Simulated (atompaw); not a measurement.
# Plane-wave convergence, PAW (atompaw) potential for astatine

atompaw 4.2.0.5 input, output lines left out:

```
At 85
GGA-PBE scalarrelativistic loggrid 2001 logderivrange -5 5 251
6 6 5 4 0 0
6 1 4.5
0 0 0
c
c
c
c
c
v
c
c
c
c
v
c
c
v
c
2
2.70 1.18 1.85 1.70
y
2.1
n
y
-0.4
n
y
-0.9
n
custom rrkj vanderbiltortho besselshape
bessel
2.00
2.00
2.70
2.70
2.70
1.30
```

The pseudo-atom Hamiltonian at the reference potential is diagonalised in spherical Bessel functions j_l(qr) that vanish at 20 bohr, with q² up to the cutoff. All-electron valence levels (Ry): 6s -1.7267, 6p -0.7681, 5d -3.2300.

Question: How do the lowest levels (Ry) of each channel move with the cutoff, and are there ghosts?

Answer:

```json
{"cutoff (Ry)": "8", "s #1": "-1.7257", "s #2": "-0.2139", "p #1": "-0.7665", "d #1": "-3.1758", "f #1": "0.0339", "Σ f·Δε (mRy)": "551.2"}
{"cutoff (Ry)": "10", "s #1": "-1.7262", "s #2": "-0.2149", "p #1": "-0.7678", "d #1": "-3.2145", "f #1": "0.0339", "Σ f·Δε (mRy)": "157.3"}
{"cutoff (Ry)": "12", "s #1": "-1.7263", "s #2": "-0.2154", "p #1": "-0.7681", "d #1": "-3.2269", "f #1": "0.0339", "Σ f·Δε (mRy)": "31.9"}
{"cutoff (Ry)": "15", "s #1": "-1.7263", "s #2": "-0.2155", "p #1": "-0.7681", "d #1": "-3.2296", "f #1": "0.0339", "Σ f·Δε (mRy)": "5.2"}
{"cutoff (Ry)": "21", "s #1": "-1.7266", "s #2": "-0.2155", "p #1": "-0.7681", "d #1": "-3.2299", "f #1": "0.0339", "Σ f·Δε (mRy)": "1.4"}
{"cutoff (Ry)": "25", "s #1": "-1.7266", "s #2": "-0.2155", "p #1": "-0.7682", "d #1": "-3.2299", "f #1": "0.0339", "Σ f·Δε (mRy)": "0.6"}
{"cutoff (Ry)": "30", "s #1": "-1.7267", "s #2": "-0.2155", "p #1": "-0.7682", "d #1": "-3.2300", "f #1": "0.0339", "Σ f·Δε (mRy)": "0.4"}
{"cutoff (Ry)": "35", "s #1": "-1.7267", "s #2": "-0.2155", "p #1": "-0.7682", "d #1": "-3.2300", "f #1": "0.0339", "Σ f·Δε (mRy)": "0.2"}
{"cutoff (Ry)": "400", "s #1": "-1.7267", "s #2": "-0.2155", "p #1": "-0.7682", "d #1": "-3.2300", "f #1": "0.0339", "Σ f·Δε (mRy)": "0.0"}
```

Result: no extra level below or beside the all-electron valence levels (s, p, d, f tested); 10 mRy is reached at 15 Ry and 1 mRy at 25 Ry.

Time and hardware: the atompaw run behind this took 8.5 s of wall time on one thread (processor not recorded).
